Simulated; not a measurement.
`CC1BOB1` and `B1CBO1` differ in one atom or group.

PBE0-D4/def2-TZVP geometries, multiplicity 1.

```
                                                                                  property  `CC1BOB1`
                                                       HOMO energy (B3LYP/def2-TZVPP) / eV      -7.56
ideal-gas entropy at 298 K and 1 bar (rigid rotor, harmonic PBE0-D4/def2-TZVP) / J/(mol·K)        304
                                            size of the dipole moment (PBE/def2-TZVPP) / D       1.30
                                                       LUMO energy (B3LYP/def2-TZVPP) / eV      -0.93
                                                       HOMO–LUMO gap (PBE/def2-TZVPP) / eV       4.78
                                                         HOMO energy (PBE/def2-TZVPP) / eV      -6.49
```

(1) Give the same properties after the change, and the shifts. (Estimate.)

Results:

(1) The program gave:
| property | `B1CBO1` | shift |
| --- | --- | --- |
| HOMO energy (B3LYP/def2-TZVPP) / eV | -7.98 | -0.42 |
| ideal-gas entropy at 298 K and 1 bar (rigid rotor, harmonic PBE0-D4/def2-TZVP) / J/(mol·K) | 269 | -35 |
| size of the dipole moment (PBE/def2-TZVPP) / D | 1.14 | -0.16 |
| LUMO energy (B3LYP/def2-TZVPP) / eV | -0.88 | 0.05 |
| HOMO–LUMO gap (PBE/def2-TZVPP) / eV | 5.20 | 0.42 |
| HOMO energy (PBE/def2-TZVPP) / eV | -6.88 | -0.39 |

With PBE0 the HOMO falls by 0.43 eV and the LUMO rises by 0.05 eV, so the gap widens by about 0.48 eV. PBE moves the HOMO by -0.39 eV and ωB97M-V by -0.45 eV. The zero-point energy changes by -74.6 kJ/mol with -9 modes. Dipoles are sizes alone; their direction can turn.

B3LYP here is the variant with VWN-RPA as its local correlation; programs differ in this.

Positive LUMOs are unbound, so they and the gaps depend on the basis.

Wall times of runs on species here (8 to 11 atoms): PBE0-D4/def2-TZVPP single point (2 runs), 2.2 to 6.5 s each; B97M-V/def2-TZVPP single point (2 runs), 6.5 to 10 s each; wB97M-V/def2-TZVPP single point (2 runs), 8.5 to 13 s each; PBE0-D4/def2-TZVP relaxation (2 runs), 21 to 33 s each; PBE0-D4/def2-TZVP vibrational analysis (2 runs), 45 s to 3 min each. They ran on 2 threads of Arm Neoverse V1 or Intel Xeon at 2.8 GHz. The hosts were shared with other jobs. The program was a development build.
